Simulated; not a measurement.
The fermium ion Fm3+, configuration [Rn] 5f11.

All-electron calculation, scalar-relativistic Kohn-Sham, PBE, spin-polarised, spherical densities, finite nucleus; open shells are filled with parallel spins first (spin-orbit coupling, left out, can overturn this in heavy ions); Fermi nuclear charge, rms radius 5.89 fm (estimated from 0.836 A^(1/3) + 0.57 fm). Program: a radial shooting solver on a logarithmic mesh with Libxc functionals.

Energy parts (eV):
total: -943992.29
kinetic: 1153361.99
electron-nucleus: -2426740.31
Hartree: 344337.99
exchange-correlation: -14951.96

Orbitals (lengths in bohr, moments of r in powers of bohr; r(max) is where P^2 peaks; r(90%) holds 90 % of the orbital's charge):
\begin{tabular}{lrrrrr}
orbital & occ. & eigenvalue (eV) & r(90%) & <r> & r(max) \\ \hline
1s up & 1 & -142590.1 & 0.0225 & 0.01200 & 0.006920 \\
1s down & 1 & -142590.1 & 0.0225 & 0.01200 & 0.006920 \\
2s up & 1 & -27578.94 & 0.0790 & 0.05032 & 0.04225 \\
2s down & 1 & -27578.93 & 0.0790 & 0.05032 & 0.04225 \\
2p up & 3 & -22176.93 & 0.0789 & 0.04811 & 0.03708 \\
2p down & 3 & -22176.91 & 0.0789 & 0.04811 & 0.03708 \\
3s up & 1 & -7166.533 & 0.191 & 0.1301 & 0.1203 \\
3s down & 1 & -7166.090 & 0.191 & 0.1301 & 0.1203 \\
3p up & 3 & -5694.979 & 0.204 & 0.1364 & 0.1253 \\
3p down & 3 & -5694.505 & 0.204 & 0.1364 & 0.1253 \\
3d up & 5 & -4577.881 & 0.193 & 0.1247 & 0.1029 \\
3d down & 5 & -4577.506 & 0.193 & 0.1246 & 0.1029 \\
4s up & 1 & -1932.879 & 0.399 & 0.2794 & 0.2669 \\
4s down & 1 & -1932.600 & 0.399 & 0.2794 & 0.2669 \\
4p up & 3 & -1453.784 & 0.439 & 0.3047 & 0.2895 \\
4p down & 3 & -1453.555 & 0.439 & 0.3047 & 0.2895 \\
4d up & 5 & -1028.176 & 0.464 & 0.3149 & 0.2919 \\
4d down & 5 & -1027.919 & 0.464 & 0.3148 & 0.2919 \\
4f up & 7 & -597.8359 & 0.467 & 0.3047 & 0.2496 \\
4f down & 7 & -597.4168 & 0.467 & 0.3046 & 0.2497 \\
5s up & 1 & -467.4711 & 0.798 & 0.5670 & 0.5432 \\
5s down & 1 & -466.1619 & 0.798 & 0.5665 & 0.5428 \\
5p up & 3 & -313.9656 & 0.913 & 0.6432 & 0.6085 \\
5p down & 3 & -312.3022 & 0.912 & 0.6425 & 0.6079 \\
5d up & 5 & -168.2775 & 1.08 & 0.7421 & 0.6780 \\
5d down & 5 & -166.3679 & 1.08 & 0.7415 & 0.6772 \\
5f up & 7 & -35.6970 & 1.67 & 1.055 & 0.8195 \\
5f down & 4 & -33.8744 & 1.70 & 1.067 & 0.8192 \\
6s up & 1 & -89.9858 & 1.75 & 1.236 & 1.134 \\
6s down & 1 & -88.3814 & 1.76 & 1.241 & 1.136 \\
6p up & 3 & -53.5911 & 2.22 & 1.543 & 1.374 \\
6p down & 3 & -52.4756 & 2.24 & 1.556 & 1.380 \\
\end{tabular}

The highest occupied level is 5f down at -33.874 eV. The spin density at the nucleus is -10.40 e/bohr^3 (1s 0.02, 2s -2.27, 3s -16.43, 4s 15.49, 5s -52.33, 6s 45.11). The density falls to 0.001 e/bohr^3 at r = 3.30 bohr.

Run time: the calculation behind this took 0.34 s of wall time on one thread (processor not recorded).
